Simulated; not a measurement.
Program: an electronic-structure code. Geometries: PBE0-D4/def2-TZVP. ΔE: electronic, gas phase. CCSD(T)/CBS is the MP2 limit (def2-TZVPP, def2-QZVPP) plus CCSD(T) − MP2 in def2-TZVPP, frozen cores. This one scheme is used for every species. DFT in def2-TZVPP. B3LYP here is the variant with VWN-RPA as its local correlation; programs differ in this. Elements past krypton have def2 core potentials. For Sn outer-core shells are correlated without core-valence functions, which leaves a few kJ/mol of doubt a bond. One conformer a species, not always the lowest.

Reaction (ligand exchange at the Si–C bond): `CC[SiH2][SnH3]` + HCl → `Cl[SiH2][SnH3]` + ethane

`CC[SiH2][SnH3]`:

Z-matrix (Å, degrees):
```
C
C 1 1.525
H 1 1.093 2 111.6
H 1 1.093 2 111.4 3 -119.8
H 1 1.093 2 111.5 3 120.1
Si 2 1.883 1 113.7 3 61.2
H 2 1.096 1 110.4 3 -177.8
H 2 1.095 1 110.6 3 -60.7
Sn 6 2.564 2 111.6 1 -59.6
H 6 1.491 2 110.0 1 60.6
H 6 1.490 2 110.5 1 179.5
H 9 1.711 6 110.9 2 -55.8
H 9 1.709 6 111.6 2 -175.8
H 9 1.710 6 111.8 2 63.8
```

HCl:

Cartesian coordinates in Å:
```
Cl 0.323 -0.527 0.163
H -0.323 0.527 -0.163
```

`Cl[SiH2][SnH3]`:

Z-matrix (Å, degrees):
```
Si
Sn 1 2.563
Cl 1 2.065 2 109.3
H 1 1.484 2 111.7 3 -118.9
H 1 1.484 2 111.7 3 118.9
H 2 1.708 1 110.2 3 179.5
H 2 1.705 1 110.0 3 -60.6
H 2 1.705 1 110.0 3 59.6
```

`CC`:

Z-matrix (Å, degrees):
```
C
C 1 1.519
H 1 1.093 2 111.4
H 1 1.093 2 111.4 3 120.0
H 1 1.093 2 111.4 3 -120.0
H 2 1.093 1 111.4 3 180.0
H 2 1.093 1 111.4 3 -60.0
H 2 1.093 1 111.4 3 60.0
```

Problem. Is it downhill or uphill in electronic energy at CCSD(T)/CBS, and by how much? (An estimate is asked.)

Solution. Computed: Downhill: ΔE = -96.4 kJ/mol.

Problem. What do these levels give: PBE-D4, PBE0-D4, B2PLYP, r2SCAN, B3LYP, HF/def2-TZVPP, MP2/def2-TZVPP, SCS-MP2/def2-TZVPP, CCSD/def2-TZVPP, MP2/def2-QZVPP, SCS-MP2/def2-QZVPP, MP2/CBS(def2)? (Estimate.)

Solution. The program gave: PBE-D4 -94.8, PBE0-D4 -97.2, B2PLYP -104.1, r2SCAN -102.8, B3LYP -107.9, HF/def2-TZVPP -117.7, MP2/def2-TZVPP -96.0, SCS-MP2/def2-TZVPP -98.9, CCSD/def2-TZVPP -95.6, MP2/def2-QZVPP -98.0, SCS-MP2/def2-QZVPP -100.9, MP2/CBS(def2) -99.3 kJ/mol.

Largest T1 diagnostic among the species: 0.012.

The D4 term adds +7.7 kJ/mol with B3LYP and +4.6 kJ/mol with PBE0; it sums over pairs of atoms, weighted by their polarisabilities, and B3LYP, whose exchange is more repulsive, gets the larger term. In def2-TZVPP, CCSD(T) changes the Hartree–Fock value by +24.6 kJ/mol (the triples alone add +2.5 kJ/mol) and MP2 changes it by +21.7 kJ/mol.

Wall times of runs on species here (2 to 14 atoms): PBE0-D4/def2-TZVPP single point (4 runs), 0.2 to 3.8 s each on 2 threads, plus one NVIDIA H100 GPU for one of the runs; PBE-D4/def2-TZVPP single point (4 runs), 0.25 to 3.2 s each on 2 threads, plus one NVIDIA H100 GPU for one of the runs; CCSD(T)/def2-TZVPP single point (4 runs), 0.25 s to 1.8 min each on 2 threads, plus one NVIDIA H100 GPU for one of the runs; MP2/def2-QZVPP single point (2 runs), 3.3 to 19 s each on 2 threads, plus one NVIDIA H100 GPU for one of the runs; PBE0-D4/def2-TZVP vibrational analysis (3 runs), 1.5 s to 2.3 min each on 2 threads; CCSD(T)/def2-QZVPP single point (2 runs), 0.95 s to 4.8 min each on 2 threads. They ran on AMD EPYC 7R13 or Arm Neoverse V1 (where recorded). Some hosts and some GPUs were shared with other jobs. The program was a development build.
